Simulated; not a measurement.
Values are calculated unless marked as measured or tabulated.
Ionisation of At+, [Hg] 6p4, to At2+, [Hg] 6p3, under several functionals. Dirac Kohn-Sham, spin-unpolarised, spherical densities, finite nucleus; open shells are shared between the two j in proportion to 2j + 1; a radial shooting solver on a logarithmic mesh with Libxc functionals.

functional                          E(At+) (hartree)  Exc (hartree)  IE (eV)  -e(HOMO) (eV)  <r> HOMO (bohr)  IE error (eV)
BLYP                                     -22920.2851      -416.4487   18.809         13.419            2.579         +0.929
BP86                                     -22921.6173      -417.8032   19.091         13.703            2.561         +1.211
PW91                                     -22921.1627      -417.3483   19.011         13.624            2.566         +1.131
RPBE                                     -22919.7481      -415.9173   18.865         13.502            2.568         +0.985
HCTH/407                                 -22931.6618      -428.2298   19.106         13.696            2.559         +1.226
B86b exchange with PBE correlation       -22920.6731      -416.8510   18.958         13.582            2.565         +1.078

NIST Atomic Spectra Database: 17.88 eV (semi-empirical). Closest: BLYP. The Delta-SCF values span 0.30 eV, the total energies 11.91 hartree. The highest occupied level is 6p3/2. Spin polarisation and multiplet splitting are left out, so open shells lie too high by an amount that depends on their filling. Sharing an open shell by 2j + 1 raises it above the true ground level by a part of the spin-orbit splitting, which enters the differences from NIST.

Beside tabulated values, note that spin-unpolarised runs miss the spin-polarisation part of the exchange energy of open shells.

Cost: 12 timed runs behind this took 0.09 to 0.1 s of wall time each (median 0.09 s), on one thread (processor not recorded).
